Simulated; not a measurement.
The numbers below are computed, except where a source is named.
Neutral erbium, configuration [Kr] 4d10 4f12 5s2 5p5.75 6s2 7s0.25 (fractional occupations, a model configuration).

Level of theory: Dirac Kohn-Sham, BLYP, spin-unpolarised, spherical densities, finite nucleus; open shells fill j = l - 1/2 first; Fermi nuclear charge, rms radius 5.2516 fm (a radial shooting solver on a logarithmic mesh with Libxc functionals).

Energy parts (hartree):
part                       energy
total                 -13099.0475
kinetic                14455.5011
electron-nucleus      -32403.3324
Hartree                 5128.8369
exchange-correlation    -280.0532

Orbitals (lengths in bohr, moments of r in powers of bohr; r(max) is where P^2 peaks; r(90%) holds 90 % of the orbital's charge):
| orbital | occ. | eigenvalue (hartree) | r(max) | r(90%) | small-component weight |
|---|---|---|---|---|---|
| 1s1/2 | 2 | -2105.819 | 0.01286 | 0.0369 | 6.48e-02 |
| 2s1/2 | 2 | -353.6386 | 0.07342 | 0.134 | 1.45e-02 |
| 2p1/2 | 2 | -336.8974 | 0.05511 | 0.118 | 1.45e-02 |
| 2p3/2 | 4 | -303.1917 | 0.06134 | 0.128 | 1.33e-02 |
| 3s1/2 | 2 | -79.27341 | 0.2074 | 0.331 | 4.66e-03 |
| 3p1/2 | 2 | -71.91525 | 0.1950 | 0.323 | 4.60e-03 |
| 3p3/2 | 4 | -64.83691 | 0.2080 | 0.342 | 4.27e-03 |
| 3d3/2 | 4 | -52.23017 | 0.1642 | 0.314 | 4.15e-03 |
| 3d5/2 | 6 | -50.68293 | 0.1678 | 0.319 | 4.05e-03 |
| 4s1/2 | 2 | -15.68210 | 0.4743 | 0.731 | 1.50e-03 |
| 4p1/2 | 2 | -12.74069 | 0.4764 | 0.753 | 1.42e-03 |
| 4p3/2 | 4 | -11.14700 | 0.5041 | 0.799 | 1.29e-03 |
| 4d3/2 | 4 | -6.30219 | 0.5068 | 0.869 | 1.11e-03 |
| 4d5/2 | 6 | -6.01271 | 0.5158 | 0.886 | 1.07e-03 |
| 4f5/2 | 6 | -0.20373 | 0.5065 | 1.43 | 6.39e-04 |
| 4f7/2 | 6 | -0.16388 | 0.5119 | 1.47 | 6.21e-04 |
| 5s1/2 | 2 | -1.97082 | 1.112 | 1.81 | 3.03e-04 |
| 5p1/2 | 2 | -1.17634 | 1.214 | 2.09 | 2.36e-04 |
| 5p3/2 | 3.75 | -0.97773 | 1.302 | 2.26 | 2.03e-04 |
| 6s1/2 | 2 | -0.17228 | 3.219 | 5.67 | 3.17e-05 |
| 7s1/2 | 0.25 | -0.02055 | 10.94 | 18.6 | 3.00e-06 |

The highest occupied level is 7s1/2 at -0.559 eV. The electron density at the nucleus is 8.731e+05 e/bohr^3. The density falls to 0.001 e/bohr^3 at r = 4.99 bohr.

Timing: the calculation behind this took 0.19 s of wall time on one thread (processor not recorded).
